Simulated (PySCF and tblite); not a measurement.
Values are calculated unless marked as measured or tabulated.
C₇H₁₂O, numbered as in [CH3:1][O:2][C@@H:3]1[CH2:4][C@H:5]2[CH2:6][C@@H:7]1[CH2:8]2.

Conformers came from 60 starts (ETKDG and KDG, MMFF94s, GFN2-xTB); geometries are GFN2-xTB. Weights use B3LYP-D3(BJ)/pcSseg-1 (IEF-PCM, dichloromethane) energies plus GFN2-xTB zero-point and thermal terms (modes under about 100 cm⁻¹ blended into free rotors). Symmetry numbers and mirror images are counted. Conformers within 3 kcal/mol (GFN2-xTB free energy) were kept, 10 at most. Programs: PySCF with density fitting and tblite.

Rotational constants are equilibrium values for the commonest isotopes; dipoles come from the energy level named and are polarised by its solvent model.

Torsions listed: C1–O2–C3–C4. The 4-ring runs over atoms 5–6–7–8. The 5-ring runs over atoms 3–4–5–6–7.

```json
{"conformer": "1", "shape": "4-ring puckered (ring torsions 34, -34, 34, -34°); 5-ring envelope (ring torsions -45, 67, -67, 44, 0°); -175°", "symmetry": "C1", "weight %": "57.1"}
{"conformer": "2", "shape": "4-ring puckered (ring torsions 34, -34, 34, -34°); 5-ring envelope (ring torsions -44, 67, -67, 45, 0°); -79°", "symmetry": "C1", "weight %": "42.9"}
```

Sets of constants, in random order:

| set | A (MHz) | B (MHz) | C (MHz) | abs μa (D) | abs μb (D) | abs μc (D) |
| --- | --- | --- | --- | --- | --- | --- |
| P | 4640 | 1544 | 1467 | 0.04 | 1.25 | 0.86 |
| Q | 4356 | 1612 | 1502 | 0.13 | 1.12 | 1.13 |

Match each set to its conformer.

P is conformer 2, Q is conformer 1.

Timing: the calculation behind this (20 atoms in its input) needed 51 s of wall time on one thread of Arm Neoverse V2. The host was shared, so the time is rough.
